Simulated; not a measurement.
Reaction (formal exchange of groups at the Al–C bond): `CC1=[C]([AlH2])N1` + `BC1(O)CC1` → `B[C]1([AlH2])CC1` + `CC1=C(O)N1`

Computed with an electronic-structure code on PBE0-D4/def2-TZVP structures; ΔE is electronic, products minus reactants. CCSD(T)/CBS adds triple-zeta CCSD(T) − MP2 to the extrapolated MP2 energy (def2 sets, frozen cores). Functionals use def2-TZVPP. B3LYP here is the variant with VWN-RPA as its local correlation; programs differ in this. One conformer a species, not always the lowest.

`CC1=[C]([AlH2])N1`:

Z-matrix (Å, degrees):
```
C
C 1 1.459
H 1 1.090 2 111.5
H 1 1.095 2 110.1 3 -121.5
H 1 1.094 2 109.2 3 121.4
C 2 1.296 1 153.6 3 2.7
N 2 1.426 1 135.6 3 -174.4
Al 6 1.898 2 158.5 1 -5.9
H 7 1.024 2 109.2 1 -81.5
H 8 1.581 6 119.9 2 175.9
H 8 1.584 6 117.4 2 -2.5
```

`BC1(O)CC1`:

Cartesian coordinates in Å:
```
B 0.613 0.064 -1.212
C 0.023 -0.689 -0.054
O 0.751 -1.452 0.810
C -1.209 -0.153 0.529
C -0.134 0.907 0.418
H 1.806 0.021 -1.346
H -0.081 0.551 -2.053
H 1.624 -1.577 0.423
H -1.460 -0.516 1.519
H -2.055 -0.011 -0.132
H -0.366 1.773 -0.188
H 0.488 1.083 1.285
```

`B[C]1([AlH2])CC1`:

Z-matrix (Å, degrees):
```
C
Al 1 1.934
C 1 1.570 2 115.1
B 1 1.525 2 122.8 3 135.5
C 1 1.536 2 118.1 3 -63.3
H 2 1.594 1 117.4 3 38.9
H 2 1.587 1 122.0 3 -140.9
H 3 1.084 1 116.9 2 142.5
H 3 1.085 1 116.6 2 2.1
H 4 1.205 1 119.5 2 173.6
H 4 1.200 1 122.2 2 -8.7
H 5 1.085 1 116.9 2 -6.7
H 5 1.084 1 116.5 2 -147.6
```

`CC1=C(O)N1`:

Cartesian coordinates in Å:
```
C -1.446 -0.514 0.593
C -0.193 0.001 0.061
C 0.760 0.297 -0.727
O 1.261 0.559 -1.921
N 1.303 0.066 0.583
H -1.295 -1.509 1.025
H -2.187 -0.591 -0.205
H -1.854 0.131 1.378
H 2.221 0.589 -1.838
H 1.431 0.970 1.052
```

```tsv
level	ΔE (kJ/mol)
PBE-D4	48.4
B3LYP-D4	40.2
SCS-MP2/def2-TZVPP	38.6
HF/CBS(def2)	23.5
```

(1) What does CCSD(T)/CBS give? (Estimate.)

Largest T1 diagnostic among the species: 0.013.

Answers

(1) The program gave: +42.8 kJ/mol. The listed levels differ from it by 5.6, -2.6, -4.2, -19.3 kJ/mol.

In def2-TZVPP, CCSD(T) changes the Hartree–Fock value by +19.0 kJ/mol (the triples alone add +4.8 kJ/mol) and MP2 changes it by +18.3 kJ/mol. From PBE to PBE0 (25 % exact exchange), in def2-TZVPP and without D4, ΔE moves by −6.4 kJ/mol.

CCSD(T)/CBS has its own doubt, a few kJ/mol and more with outer-core shells, so smaller differences from it don't rank the levels.

Wall times of runs on species here (10 to 13 atoms): PBE-D4/def2-TZVPP single point (4 runs), 1.2 to 2.9 s each on 2 to 4 threads; PBE0-D4/def2-TZVPP single point (4 runs), 1.2 to 3.2 s each on 2 to 4 threads; B3LYP-D4/def2-TZVPP single point (4 runs), 1.9 to 5.5 s each on 2 to 4 threads; PBE0-D4/def2-TZVP relaxation (4 runs), 21 to 59 s each on 2 to 4 threads; PBE0-D4/def2-TZVP vibrational analysis, 64 s on 2 threads; CCSD(T)/def2-TZVPP single point (4 runs), 46 s to 2.6 min each on 2 to 4 threads. They ran on AMD EPYC 9R45 or Arm Neoverse V1. The hosts were shared, and the program was a development build.
